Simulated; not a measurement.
Values are calculated unless marked as measured or tabulated.
Bk57+, 40 electrons, occupied as [Kr] 4d2 5s2 (not the ground configuration). Level of theory: scalar-relativistic Kohn-Sham, LDA (Slater exchange, Perdew-Wang correlation), spin-unpolarised, spherical densities, finite nucleus; Fermi nuclear charge, rms radius 5.82 fm (estimated from 0.836 A^(1/3) + 0.57 fm) (a radial shooting solver on a logarithmic mesh with Libxc functionals).

Radial electron density D(r) = 4 pi r^2 rho(r):

```
   r/bohr * D(r) (the largest magnitude, 192, reaches the edge; | marks zero)
0.0005172 |   *
0.0005925 |   *
0.0006734 |    *
0.0007715 |     *
0.0008769 |      *
 0.001005 |       *
 0.001142 |         *
 0.001308 |           *
 0.001487 |            *
 0.001703 |               *
 0.001936 |                 *
 0.002218 |                   *
 0.002521 |                      *
 0.002888 |                         *
 0.003283 |                            *
 0.003761 |                               *
 0.004274 |                                 *
 0.004897 |                                    *
 0.005566 |                                      *
 0.006377 |                                       *
 0.007247 |                                        *
 0.008303 |                                        *
 0.009513 |                                       *
  0.01081 |                                      *
  0.01239 |                                    *
  0.01408 |                                   *
  0.01613 |                                   *
  0.01833 |                                    *
    0.021 |                                      *
  0.02387 |                                          *
  0.02735 |                                               *
  0.03108 |                                                   *
  0.03561 |                                                      *
  0.04047 |                                                      *
  0.04637 |                                                   *
   0.0527 |                                               *
  0.06038 |                                          *
  0.06862 |                                        *
  0.07862 |                                          *
  0.08936 |                                             *
   0.1024 |                                                 *
   0.1164 |                                                 *
   0.1333 |                                           *
   0.1527 |                                 *
   0.1736 |                        *
   0.1989 |                   *
    0.226 |                 *
    0.259 |                *
   0.2943 |              *
   0.3372 |          *
   0.3832 |      *
   0.4391 |    *
    0.499 |  *
   0.5717 | *
   0.6498 |*
   0.7444 *
   0.8461 *
   0.9694 *
    1.102 *
```

D(r) has 3 maxima, at r = 0.00766, 0.0383, 0.109 bohr, and minima at 0.0157, 0.0703 bohr, inside which lie 1.81, 10.75 electrons.

Time and hardware: the calculation behind this took 0.15 s (wall time) on one thread (processor not recorded).
